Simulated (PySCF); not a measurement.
# SiGe2H6OF2

SiGe2H6OF2 is a small molecule, neutral, singlet. The structure, one conformer, was relaxed in the gas phase by PBE0-D3(BJ)/def2-SVP. No frequency run checks that it is a minimum.

SMILES: [F][Ge]([F])([SiH3])[O][GeH3]

Coordinates in Å:
```
Ge1     0.538   -0.378    0.419
Si2     2.537    0.523   -0.485
O3     -0.886    0.543    0.023
Ge4    -2.605    0.018    0.004
F5      0.619   -0.533    2.145
F6      0.212   -2.007   -0.096
H7      3.679   -0.308   -0.012
H8      2.657    1.925    0.002
H9      2.423    0.481   -1.969
H10    -2.848   -0.948    1.175
H11    -2.879   -0.659   -1.348
H12    -3.410    1.315    0.159
```

Shieldings: GIAO PBE0/pcSseg-1. Shifts are against computed references at the same level: H TMS (σ 31.27 ppm), Si TMS (σ 352.0 ppm). Core levels by delta-SCF with SCAN, pcX-2 on the ionised atom and pcseg-1 elsewhere, spin-free X2C (2p3/2 is the spin-free 2p value less a third of a first-order spin-orbit splitting); from the vacuum level, for chosen atoms.

Task: Give the NMR and core-level values of the distinct atoms.

Result: 
| atoms | bonded to | σ (ppm) | δ (ppm) | core level (eV) |
| --- | --- | --- | --- | --- |
| Ge1 | 2 F + 1 O + 1 Si | 1328.9 | - | - |
| Si2 | 1 Ge + 3 H | 455.0 | -103.0 | 2p3/2 107.62 |
| O3 | 2 Ge | 273.2 | - | 1s 537.41 |
| Ge4 | 1 O + 3 H | 1405.1 | - | - |
| F5 | 1 Ge | 294.3 | - | 1s 691.26 |
| F6 | 1 Ge | 299.7 | - | 1s 691.31 |
| H7 H8 H9 | 1 Si | 27.50 | 3.77 | - |
| H10 H11 H12 | 1 Ge | 25.97 | 5.30 | - |

Values are those of this one static structure, with the three H of a rotating XH3 group averaged; atoms that internal rotation interchanges would show their mean in an NMR spectrum.

Task: By CAM-B3LYP/def2-SVPD (TDDFT singlets, Tamm-Dancoff triplets, ionisation by delta-SCF), where does absorption start, and what does vertical ionisation take?

Result: The lowest singlet lies at 7.12 eV (f 0.026), the strongest of the first 6 at 8.00 eV (f 0.549), the lowest triplet at 6.64 eV; vertical ionisation takes 11.00 eV.

Shieldings and excitations lack spin-orbit coupling, which matters at and next to atoms heavier than Zn.

The 3 runs behind this took 6.7 min in all, one thread each of Intel Xeon Platinum 8488C on a shared host, launched as `OMP_NUM_THREADS=1 python cluster_run.py task.json out`.
